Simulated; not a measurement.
The gallium ion Ga4+, configuration [Ar] 3d9. Calculated with a radial shooting solver on a logarithmic mesh with Libxc functionals: Dirac Kohn-Sham, PBEsol, spin-unpolarised, spherical densities, point nucleus; open shells fill j = l - 1/2 first.

Radial electron density D(r) = 4 pi r^2 rho(r):

r (bohr)  D(r) (e/bohr)
0.003701          3.168
0.004705          4.751
0.005934          6.918
0.007543          9.995
0.009513          13.91
0.01209           18.93
0.01525           24.50
0.01939           30.36
0.02465           35.27
0.03108           37.87
0.03951           37.48
0.04983           34.56
0.06335           31.25
0.07989           31.00
0.1016            35.45
0.1281            41.63
0.1628            43.58
0.2053            37.35
0.261             26.71
0.3292            21.09
0.4185            23.24
0.5278            26.33
0.6709            23.31
0.8461            15.36
1.076             7.384
1.356             2.755
1.724            0.7414
2.175            0.1484
2.765           0.01709

D(r) has 3 maxima, at r = 0.0339, 0.154, 0.541 bohr, and minima at 0.0726, 0.343 bohr, inside which lie 2.11, 10.95 electrons.

Run time: the run behind this needed 0.12 s on one thread (processor not recorded).
